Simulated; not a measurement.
Question: Neutral dubnium: order these configurations by energy. Calculated with a radial shooting solver on a logarithmic mesh with Libxc functionals: Dirac Kohn-Sham, PBE, spin-unpolarised, spherical densities, finite nucleus; Fermi nuclear charge, rms radius of each element as measured or else 0.836 A^(1/3) + 0.57 fm. Sub-shells are occupied by j as written (lower j first in brackets). [Rn] 5f14 6d(3/2: 2, 5/2: 0) 7s2 7p(1/2: 1, 3/2: 0); [Rn] 5f14 6d(3/2: 3, 5/2: 0) 7s1 7p(1/2: 1, 3/2: 0); [Rn] 5f14 6d(3/2: 3, 5/2: 0) 7s2; [Rn] 5f14 6d(3/2: 4, 5/2: 0) 7s1.

Answer: From the lowest, in eV above it: [Rn] 5f14 6d(3/2: 3, 5/2: 0) 7s2 0.000; [Rn] 5f14 6d(3/2: 2, 5/2: 0) 7s2 7p(1/2: 1, 3/2: 0) 1.656; [Rn] 5f14 6d(3/2: 4, 5/2: 0) 7s1 3.015; [Rn] 5f14 6d(3/2: 3, 5/2: 0) 7s1 7p(1/2: 1, 3/2: 0) 4.194.

Timing: 4 timed runs behind this needed 0.24 to 5.5 s of wall time each, on one thread (processor not recorded).
